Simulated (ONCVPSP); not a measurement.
**silicon ONCV: all-electron and pseudo phase curves**

silicon, optimised norm-conserving Vanderbilt (ONCV), made with ONCVPSP 4.0.1 (PBE, fully relativistic). Core [Ne], reference 3s1 3p3. Waves: 3s: rc 1.50 bohr, ncon 3, nbas 6, qcut 3.9 1/bohr, local; 3p: rc 1.90 bohr, ncon 4, nbas 9, qcut 3.5 1/bohr, 2 projectors, debl 1 Ha; d scattering state at 0.03 Ha: rc 1.65 bohr, ncon 4, nbas 8, qcut 6.7 1/bohr, 3 projectors, debl 2.7 Ha. Local part: the s channel. Core correction: polynomial model core, fcfact 0.5.

Open shells are filled in proportion to 2j + 1.

The phase is arctan(r·R′/R) of the radial function R(r), unwrapped; energies in Ha, scanned from -2 to 5 Ha. A pole is an energy at which the radial function vanishes at the test radius. The pseudo phase is shifted by a multiple of π to meet the all-electron one at the reference energy, and phase errors are pseudo minus all-electron; the curves can meet again beyond the range given. Levels narrower than the energy grid can be missing from the lists of poles.

**Question.** For each channel, where are the poles, and over which energies does the pseudopotential scatter like the atom?

**Answer.**

| channel | radius (bohr) | reference energy (Ha) | poles, all-electron | poles, pseudo | unbroken range about the reference energy with phases within 0.05 rad | phase error 1 Ha above the reference energy (rad) |
| --- | --- | --- | --- | --- | --- | --- |
| s | 1.52 | -0.42 | 3.42 | 2.76 | below 2.7 | -0.013 |
| p3/2 | 1.93 | -0.17 | 1.65 | 1.64 | below 3.2 | +0.000 |
| p1/2 | 1.93 | -0.17 | 1.64 | 1.63 | below 3.2 | +0.000 |
| d5/2 | 1.67 | 0.03 | 2.63 | 2.63 | the whole range | -0.000 |
| d3/2 | 1.67 | 0.03 | 2.63 | 2.63 | the whole range | -0.000 |

Phases in the s channel:

| E (Ha) | all-electron | pseudo |
| --- | --- | --- |
| -1.98 | 0.908 | 0.885 |
| -1.62 | 0.755 | 0.735 |
| -1.26 | 0.520 | 0.505 |
| -0.90 | 0.168 | 0.161 |
| -0.54 | -0.272 | -0.272 |
| -0.18 | -0.666 | -0.668 |
| 0.18 | -0.941 | -0.949 |
| 0.54 | -1.120 | -1.133 |
| 0.90 | -1.240 | -1.258 |
| 1.26 | -1.325 | -1.348 |
| 1.62 | -1.389 | -1.417 |
| 1.98 | -1.438 | -1.472 |
| 2.34 | -1.479 | -1.520 |
| 2.70 | -1.513 | -1.564 |
| 3.06 | -1.544 | -1.606 |
| 3.42 | -1.571 | -1.651 |
| 3.78 | -1.597 | -1.702 |
| 4.14 | -1.623 | -1.766 |
| 4.50 | -1.649 | -1.857 |
| 4.86 | -1.677 | -2.009 |

Cost: the ONCVPSP run behind this took 4.7 s of wall time on one thread (processor not recorded).
